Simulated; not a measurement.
Bh I, configuration [Rn] 5f14 6d5 7p2 (not the ground configuration). Calculated with a radial shooting solver on a logarithmic mesh with Libxc functionals: non-relativistic Kohn-Sham, r2SCAN, spin-unpolarised, spherical densities, point nucleus; meta-GGA in the generalised Kohn-Sham scheme; relativity is left out, which matters for an element this heavy.

Normalised radial functions P(r) = r R(r), r in bohr:

r,6p,6d
0.0009117,0.0010,0.0000
0.001266,0.0020,0.0000
0.001757,0.0037,0.0000
0.002458,0.0070,0.0001
0.003413,0.0128,0.0002
0.004776,0.0233,0.0007
0.00663,0.0405,0.0016
0.009203,0.0676,0.0040
0.01288,0.1071,0.0096
0.01788,0.1530,0.0214
0.02482,0.1888,0.0448
0.03473,0.1775,0.0861
0.04821,0.0756,0.1406
0.06692,-0.1125,0.1830
0.09365,-0.2620,0.1530
0.13,-0.1510,0.0010
0.1819,0.2154,-0.2057
0.2525,0.3481,-0.2225
0.3506,-0.0923,0.0689
0.4906,-0.5312,0.3691
0.681,-0.1416,0.2140
0.9453,0.6748,-0.3104
1.323,0.9988,-0.7368
1.836,0.6879,-0.7691
2.549,0.2688,-0.5333
3.567,0.0546,-0.2588
4.952,0.0058,-0.0907
6.929,0.0003,-0.0204
9.619,0.0000,-0.0024
13.35,0.0000,-0.0001

6p: eigenvalue -42.234 eV, 4 radial nodes at r = 0.0556, 0.151, 0.333, 0.721 bohr, <r> = 1.44 bohr, 90 % of the charge inside 2.06 bohr. 6d: eigenvalue -9.649 eV, 3 radial nodes at r = 0.130, 0.330, 0.788 bohr, <r> = 1.99 bohr, 90 % of the charge inside 3.02 bohr.

The calculation behind this took 0.2 s of wall time on one thread of Arm Neoverse N1. The host was shared with other jobs.
